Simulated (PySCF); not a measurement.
Predicted microwave data (PBE0-D3(BJ)/def2-SVP geometry optimisation, gas phase (PySCF 2.14.0)) for one isomer of C5H6F2:

- Rotational constants: A = 4850, B = 1623, C = 1583 MHz
- Dipole components: |μa| = 2.24 D, |μb| = 1.16 D, |μc| = 0.02 D
- Inertial defect: -96.46 u·Å²
- κ: -0.98

Question: Which candidate fits, each taken in the one conformer that was computed?
A. `[CH2:1]=[C:2]=[CH:3][C:4]([CH3:5])([F:6])[F:7]` with C2–C3–C4–C5 -1°
B. `C[C@@]1(F)CC=C1F`
C. `[CH2:1]=[C:2]=[CH:3][CH2:4][CH:5]([F:6])[F:7]` with C2–C3–C4–C5 -7°, C3–C4–C5–F6 -67°
D. `[CH2:1]=[C:2]([F:3])[CH2:4][C:5](=[CH2:6])[F:7]` with C1–C2–C4–C5 -119°, C2–C4–C5–C6 -118°

Answer: A. It is C=C=CC(C)(F)F. The candidates at the same level (rigid rotor, commonest isotopes):

```json
{"SMILES": "C[C@@]1(F)CC=C1F", "A (MHz)": "3477", "B (MHz)": "2563", "C (MHz)": "2098", "μa (D)": "0.26", "μb (D)": "1.37", "μc (D)": "1.56", "Δ (u·Å²)": "-101.60", "point group": "C1", "rotor": "asymmetric top"}
{"SMILES": "C=C=CCC(F)F", "A (MHz)": "5064", "B (MHz)": "1576", "C (MHz)": "1350", "μa (D)": "1.39", "μb (D)": "1.15", "μc (D)": "0.70", "Δ (u·Å²)": "-46.15", "point group": "C1", "rotor": "asymmetric top"}
{"SMILES": "C=C=CC(C)(F)F", "A (MHz)": "4850", "B (MHz)": "1623", "C (MHz)": "1583", "μa (D)": "2.24", "μb (D)": "1.16", "μc (D)": "0.02", "Δ (u·Å²)": "-96.46", "point group": "–", "rotor": "–"}
{"SMILES": "C=C(F)CC(=C)F", "A (MHz)": "4649", "B (MHz)": "1783", "C (MHz)": "1559", "μa (D)": "0.00", "μb (D)": "0.00", "μc (D)": "1.74", "Δ (u·Å²)": "-68.06", "point group": "C2", "rotor": "asymmetric top"}
```

`C=C=CCC(F)F` has C 15 % too low; `C[C@@]1(F)CC=C1F` has B 58 % too high; `C=C(F)CC(=C)F` has B 10 % too high. No structure here is proved a minimum.

Cost: 4 timed runs behind this (PBE0-D3(BJ)/def2-SVP geometry optimisation; inputs of 13 atoms) took 39 to 94 s of wall time each, on one thread of Arm Neoverse V1 or Arm Neoverse V2. The hosts were shared with other jobs, which can slow a run.
